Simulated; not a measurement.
Someone proposes this structure and relaxes it. [Ta(O)F3]+ (intended: bonds Ta1–O2, Ta1–F3, Ta1–F4, Ta1–F5), bond Ta1-F3 stretched by 0.5 A.

```xyz
5

Ta    -0.0376     0.0598    -0.0864
O      0.9879     0.6092    -1.3234
F      1.2115    -1.1384     1.4823
F     -1.3296    -1.0294    -0.8039
F     -0.8323     1.4987     0.7312
```
Charge +1, spin multiplicity 2.

Problem. Where does a relaxation with PBE0/def2-TZVP with def2 ECPs, unrestricted take it?

Solution. After 8 energy evaluations the energy has fallen by 250.1 kJ/mol and the intended bonds are there. The end point (Cs): very flat minimum (lowest mode 5 cm⁻¹; its symmetry is not resolved).

Final geometry:
```xyz
5

Ta    -0.0143    -0.0210     0.0392
O      1.1313     0.5857    -1.3312
F      0.9957    -0.9360     1.2188
F     -1.2983    -1.0442    -0.7102
F     -0.8145     1.4154     0.7832
```

At the end point <S²> = 0.75. Spin–orbit coupling is left out, which matters for heavy atoms. The multiplicity was held at 2; other spin states were not compared, and one may lie lower. Bonds are judged by distance (1.2 times the sum of covalent radii, 1.32 for bridging hydrogen, 1.5 where pieces are held stiffly; atoms across a flat four-ring of two O, N, S or halogen bridges, and doubly bridged s-block atoms, are not joined).
